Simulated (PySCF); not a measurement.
ZnCl₂, SMILES [Zn]([Cl])[Cl]. Heavy atoms are numbered as in [Zn:1]([Cl:2])[Cl:3].

Geometry optimised at PBE-D3(BJ)/def2-TZVP. The isomer is the one that the SMILES or the coordinates give; other isomers of the formula were not compared.

Calculation: PBE/def2-TZVPD in PySCF.

Mulliken values depend strongly on the basis, most of all with diffuse functions as here. Atomic charges (e), one atom of each kind:

```
atom  meta-Löwdin    IAO  Mulliken
----  -----------  -----  --------
Zn1    (withheld)   1.33      0.18
Cl2    (withheld)  -0.66     -0.09
```

Question: Complete the blanks. (Estimate from the structure and the level; the computed values follow.)

Answer: 
- Zn1, meta-Löwdin: 1.23
- Cl2, meta-Löwdin: -0.62
